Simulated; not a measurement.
Reaction (formal exchange of groups at a Te–C bond): `CNC[TeH]` + `CSB(C)N` → `CB(N)[TeH]` + `CNCSC`

Program: an electronic-structure code. Geometries: PBE0-D4/def2-TZVP. ΔE: electronic, gas phase. CBS: MP2 limit from def2 TZ/QZ plus the TZ coupled-cluster correction, frozen cores. Functionals use def2-TZVPP. B3LYP here is the variant with VWN-RPA as its local correlation; programs differ in this. Elements past krypton have def2 core potentials. For Te outer-core shells are correlated without core-valence functions, which leaves a few kJ/mol of doubt a bond. One conformer a species, not always the lowest.

```json
{"level": "PBE-D4", "ΔE (kJ/mol)": "11.8", "difference from CCSD(T)/CBS": "-1.1"}
{"level": "r2SCAN-D4", "ΔE (kJ/mol)": "12.1", "difference from CCSD(T)/CBS": "-0.8"}
{"level": "PBE0-D4", "ΔE (kJ/mol)": "11.0", "difference from CCSD(T)/CBS": "-1.9"}
{"level": "B3LYP-D4", "ΔE (kJ/mol)": "14.5", "difference from CCSD(T)/CBS": "1.6"}
{"level": "ωB97X-V", "ΔE (kJ/mol)": "12.7", "difference from CCSD(T)/CBS": "-0.2"}
{"level": "ωB97M-V", "ΔE (kJ/mol)": "13.4", "difference from CCSD(T)/CBS": "0.5"}
{"level": "B2PLYP", "ΔE (kJ/mol)": "14.4", "difference from CCSD(T)/CBS": "1.5"}
{"level": "PBE", "ΔE (kJ/mol)": "11.8", "difference from CCSD(T)/CBS": "-1.1"}
{"level": "r2SCAN", "ΔE (kJ/mol)": "12.0", "difference from CCSD(T)/CBS": "-0.9"}
{"level": "PBE0", "ΔE (kJ/mol)": "11.0", "difference from CCSD(T)/CBS": "-1.9"}
{"level": "B3LYP", "ΔE (kJ/mol)": "14.6", "difference from CCSD(T)/CBS": "1.7"}
{"level": "HF/def2-TZVPP", "ΔE (kJ/mol)": "11.3", "difference from CCSD(T)/CBS": "-1.6"}
{"level": "MP2/def2-TZVPP", "ΔE (kJ/mol)": "13.7", "difference from CCSD(T)/CBS": "0.8"}
{"level": "SCS-MP2/def2-TZVPP", "ΔE (kJ/mol)": "14.6", "difference from CCSD(T)/CBS": "1.7"}
{"level": "CCSD/def2-TZVPP", "ΔE (kJ/mol)": "14.4", "difference from CCSD(T)/CBS": "1.5"}
{"level": "CCSD(T)/def2-TZVPP", "ΔE (kJ/mol)": "14.5", "difference from CCSD(T)/CBS": "1.6"}
{"level": "HF/def2-QZVPP", "ΔE (kJ/mol)": "11.4", "difference from CCSD(T)/CBS": "-1.5"}
{"level": "MP2/def2-QZVPP", "ΔE (kJ/mol)": "12.8", "difference from CCSD(T)/CBS": "-0.1"}
{"level": "SCS-MP2/def2-QZVPP", "ΔE (kJ/mol)": "13.7", "difference from CCSD(T)/CBS": "0.8"}
{"level": "HF/CBS(def2)", "ΔE (kJ/mol)": "11.5", "difference from CCSD(T)/CBS": "-1.4"}
{"level": "MP2/CBS(def2)", "ΔE (kJ/mol)": "12.1", "difference from CCSD(T)/CBS": "-0.8"}
{"level": "CCSD/CBS(def2)", "ΔE (kJ/mol)": "12.9", "difference from CCSD(T)/CBS": "0.0"}
{"level": "CCSD(T)/CBS", "ΔE (kJ/mol)": "12.9", "difference from CCSD(T)/CBS": "0"}
```

Largest T1 diagnostic among the species: 0.011.

CCSD(T)/CBS has its own doubt, a few kJ/mol and more with outer-core shells, so smaller differences from it don't rank the levels.

Wall-clock times of runs on species here (10 to 14 atoms): PBE-D4/def2-TZVPP single point (4 runs), 1.4 to 4 s each; r2SCAN-D4/def2-TZVPP single point (4 runs), 2.4 to 4.9 s each; wB97X-V/def2-TZVPP single point (4 runs), 3.8 to 14 s each; wB97M-V/def2-TZVPP single point (4 runs), 5.5 to 20 s each; PBE0-D4/def2-TZVP relaxation (4 runs), 23 to 54 s each; CCSD(T)/def2-TZVPP single point (4 runs), 66 s to 5.2 min each. They ran on 4 threads of various AMD EPYC, Arm Neoverse and Intel Xeon processors (where recorded). Some hosts were shared, and the program was a development build.
